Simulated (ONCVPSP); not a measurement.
Building the ONCV potential for rhenium (PBE, scalar-relativistic).

rhenium, optimised norm-conserving Vanderbilt (ONCV), made with ONCVPSP 4.0.1 (PBE, scalar-relativistic). Core [Kr] 4d10 4f14 5s2, reference 5p6 5d5 6s2. Waves: 6s: rc 2.35 bohr, ncon 4, nbas 8, qcut 2.3 1/bohr, 2 projectors, debl 1.6 Ha; 5p: rc 2.05 bohr, ncon 3, nbas 7, qcut 7.8 1/bohr, 1 projector; 5d: rc 2.55 bohr, ncon 4, nbas 9, qcut 6.5 1/bohr, 3 projectors, debl 3.1 Ha. Local part: polynomial inside 1.90 bohr (lpopt 5, dvloc0 1 Ha). Core correction: Teter function, fcfact 5, rcfact 1.5.

All-electron outer shells of the reference configuration (PBE, scalar-relativistic, ld1.x):

```csv
shell,level (eV),outermost node (bohr),outermost maximum (bohr)
5p,-47.01,0.56,1.06
4f,-42.31,–,0.41
6s,-5.94,1.24,2.57
5d,-5.37,0.62,1.41
```

What the tests gave:

```
Cutoffs needed             : 13 Ha and 24 Ha (the cutoffs (Ha) at which the residual kinetic energy of the hardest occupied pseudo-wave falls to 1 and 0.1 mHa per electron)
Ghost test                 : no bound ghost flagged; GHOST(+) flagged for s at 25.1 eV
Largest excitation error   : -43 meV (all-electron minus pseudo) for 5p6 5d5 6s0, out of 4 test configurations
rms error of d²Exc/dni dnj : 4.70 mHa without and 1.31 mHa with the model core
```

Generation and tests took about 4 s on one core of a shared server CPU.
